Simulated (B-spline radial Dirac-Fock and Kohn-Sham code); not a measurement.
# At³⁹⁺: scattering cross sections and density moments

System: astatine as At³⁹⁺, configuration [Kr] 4d10.

Calculated with a radial finite-basis atomic code, using configuration-average Dirac-Fock orbitals.

```
Sum of ⟨r⟩                          : 9.757 bohr
Sum of ⟨r²⟩                         : 3.160 bohr²
Sum of ⟨1/r⟩                        : 625.25 per bohr
Langevin diamagnetic susceptibility : -2.50 × 10⁻⁶ cm³/mol
Lamb shielding (α²/3)Σ⟨1/r⟩         : 11100 ppm
```

Coherent scattering is the Thomson cross section weighted by f₀², without anomalous dispersion; incoherent scattering is Klein-Nishina weighted by S. The Lamb formula is the non-relativistic shielding expression. Electron correlation is left out. A dash stands where the photon energy is too low for the impulse approximation behind that column.

```
hν (keV)  coherent (b)  incoherent (b)  incoherent per electron (b)
       1          1403               –                            –
       2          1389               –                            –
  8.0478          1157               –                            –
      10          1054               –                            –
 17.4793         700.5           6.252                        0.136
      30         392.6           10.44                        0.227
      50         201.7           14.04                        0.305
     200         20.98           16.25                        0.353
```
